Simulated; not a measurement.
Total energies of C2H5InOS (`O/C=[C](\S)[InH2]`).

```xyz
10

O    -0.111   -1.769   -1.577
C    -0.360   -0.573   -1.049
C     0.026   -0.134    0.167
S     0.864   -1.335    1.184
In   -0.529    1.809    0.818
H     0.407   -2.259   -0.908
H    -0.934    0.054   -1.727
H     2.126   -0.895    1.025
H    -1.431    2.753   -0.311
H    -0.058    2.349    2.379
```

Total charge 0; spin multiplicity 1. Correlated methods include outer-core shells of In, which these sets cover unevenly. In takes the def2 core potential. All single points use the PBE0-D4/def2-TZVP geometry. It is one conformer, not always the lowest. Basis def2-TZVPP, the Gaussian-basis code of the program.

RPA on PBE orbitals: Hartree–Fock energy of these orbitals -740.19600 Eh, correlation -1.61673 Eh (frozen core).

```csv
functional,energy without D4 (Eh),D4 term (kJ/mol)
LDA (SPW92),-739.84416,–
PBE,-742.44520,-25.0
revPBE,-742.72966,-70.3
BLYP,-742.69951,-54.2
r2SCAN,-742.75704,-5.9
B97M-V,-742.68025,–
PBE0,-742.48173,-21.2
B3LYP,-742.88373,-40.7
r2SCANh,-742.73188,-6.4
r2SCAN0,-742.69584,-7.1
HSE06 (plane-wave form),-742.46510,-20.0
BHLYP,-742.62099,-33.8
CAM-B3LYP,-742.71429,-21.9
LC-ωPBE,-742.61251,–
ωB97X-V,-742.66663,–
ωB97M-V,-742.66181,–
B2PLYP,-742.33269,–
PBE-QIDH,-742.16682,–
```

B3LYP takes the VWN-RPA correlation (the form of Gaussian; ORCA's B3LYP/G). HSE06 is the plane-wave form, built on full-range PBE exchange. The double hybrids freeze the cores in their second-order part.

LC-ωPBE has ω = 0.4 bohr⁻¹.

Wall-clock times of runs on this molecule (10 atoms): LC-wPBE/def2-TZVPP single point, 3.7 s; PBE0-D4/def2-TZVPP single point, 4.4 s; wB97X-V/def2-TZVPP single point, 9.5 s; wB97M-V/def2-TZVPP single point, 14 s; PBE0-D4/def2-TZVP relaxation, 92 s; PBE0-D4/def2-TZVP vibrational analysis, 3.5 min. They ran on 4 threads of Intel Xeon Platinum 8259CL. The hosts were shared, so the times are rough. The program was a development build.
